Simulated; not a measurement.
CH6BNSi. Charge 0, multiplicity 1. The bonds changed during the relaxation, so this is another structure than the one it started from.

Cartesian coordinates in Å:
```
B 0.1231 0.3490 -1.1944
C 0.5948 0.9224 0.2151
N 0.1852 0.1289 1.1591
Si -0.6759 -1.0624 0.0313
H 1.0604 0.0027 -1.8775
H -0.6323 1.0893 -1.7798
H 1.1705 1.8147 0.4883
H 0.3770 0.2924 2.1415
H -0.1081 -2.4134 0.3217
H -2.0947 -1.1236 0.4947
```

Question: List the harmonic frequencies (cm⁻¹, unscaled) at PBE0-D4/def2-TZVP. (Estimate.)

Answer: The calculation gave: 96, 337, 488, 543, 571, 671, 702, 716, 752, 817, 882, 956, 977, 1086, 1087, 1168, 1409, 1575, 2182, 2187, 2482, 2529, 3069, 3534.

Question: Is this a minimum?

Answer: Yes, all 24 modes are real.

Question: Give the ideal-gas thermochemistry at 298.15 K and 1 bar (rigid rotor, harmonic oscillator; point group Cs, symmetry number 1).

Answer: Zero-point energy 184.3 kJ/mol; H(298) − E = 200.7 kJ/mol; entropy 300.2 J/(mol·K), of which translation 162.0, rotation 102.8, vibration 35.4; G(298) − E = 111.2 kJ/mol. Modes under 100 cm⁻¹ are hindered rotations or soft bends, so the harmonic entropy is rough.

Question: And at 400, 500, 600, 800 and 1000 K?

Answer: 
| T (K) | H − E (kJ/mol) | S (J/mol/K) | G − E (kJ/mol) |
| --- | --- | --- | --- |
| 400 | 211.0 | 329.7 | 79.1 |
| 500 | 223.2 | 356.8 | 44.7 |
| 600 | 237.0 | 382.0 | 7.8 |
| 800 | 268.3 | 426.9 | -73.2 |
| 1000 | 303.2 | 465.8 | -162.6 |

Wall times of runs on this molecule (10 atoms): PBE0-D4/def2-TZVP relaxation, 26 s; PBE0-D4/def2-TZVP vibrational analysis, 2.6 min. They ran on 2 threads of Arm Neoverse V1. The hosts were shared with other jobs. The program was a development build.
